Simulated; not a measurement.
PBE against PBE0 for C3H8Ga2, multiplicity 1. Each level is taken at its own relaxed geometries (where no basis is named, def2-TZVP; DFT functionals carry a dispersion term only where D3 is named).

The structure compared is the lowest at PBE0 among those that both levels reach and that pass the checks made (modes over 15 cm⁻¹, clear bonding, no singlet with degenerate open orbitals and, where defined, T1 under 0.022 for singlets or 0.03 for open shells and <S²> within 0.1 of the pure value). Its geometry at PBE0:

```xyz
13

C     -0.6124    -1.2311     0.5185
C     -1.4154    -0.2411    -0.3452
Ga    -0.3795     1.4394    -0.6483
C      1.4346     1.0884     0.0514
Ga     1.3393    -0.8683     0.2974
H     -0.8173    -1.0498     1.5826
H     -0.8935    -2.2723     0.3387
H     -2.4258    -0.0647     0.0368
H     -1.5639    -0.6553    -1.3528
H     -0.8966     2.7333    -1.3780
H      2.2877     1.5340    -0.4580
H      1.4233     1.4954     1.0767
H      2.5195    -1.9077     0.2801
```
Charge 0, spin multiplicity 1.

| quantity | PBE | PBE0 | PBE − PBE0 |
|---|---|---|---|
| C[C](C)([Ga])[GaH2] (Cs) above [CH2]1[CH2][GaH][CH2][GaH]1 (C1) (kcal/mol) | 6.9 | 10.2 | -3.3 |
| [CH3][Ga]([CH3])[C][GaH2] (C2v) above [CH2]1[CH2][GaH][CH2][GaH]1 (C1) (kcal/mol) | 68.1 | 73.3 | -5.2 |
| C[CH2][GaH][C][GaH2] (C1) above [CH2]1[CH2][GaH][CH2][GaH]1 (C1) (kcal/mol) | 78.2 | 83.7 | -5.5 |
| CC[CH2][GaH][Ga] (C1) above [CH2]1[CH2][GaH][CH2][GaH]1 (C1) (kcal/mol) | 1.4 | 3.7 | -2.4 |
| [CH2][CH][GaH][CH2][GaH2] (C1) above [CH2]1[CH2][GaH][CH2][GaH]1 (C1) (kcal/mol) | 15.6 | 17.2 | -1.6 |
| mean C–C bond (Å) | 1.546 | 1.540 | +0.007 |
| mean C–Ga bond (Å) | 2.000 | 1.986 | +0.014 |
| mean C–H bond (Å) | 1.103 | 1.096 | +0.007 |
| mean Ga–H bond (Å) | 1.583 | 1.573 | +0.010 |
| highest mode (cm⁻¹) | 3073 | 3151 | -78 |
| harmonic zero-point energy (kcal/mol) | 55.72 | 57.54 | -1.82 |

Energy differences are electronic, without zero-point terms. The ab initio and DFT runs are restricted. Only some starts were tried; other isomers or loose complexes may lie lower. Modes are matched by rank, not by symmetry. 

PBE0 is itself an approximate functional, so these are differences between two approximations. Differences are taken before rounding.
The multiplicity was held at 1; other spin states were not compared, and one may lie lower.
Bonds are judged by distance (1.2 times the sum of covalent radii, 1.32 for bridging hydrogen, 1.5 where pieces are held stiffly; atoms across a flat four-ring of two O, N, S or halogen bridges, and doubly bridged s-block atoms, are not joined).
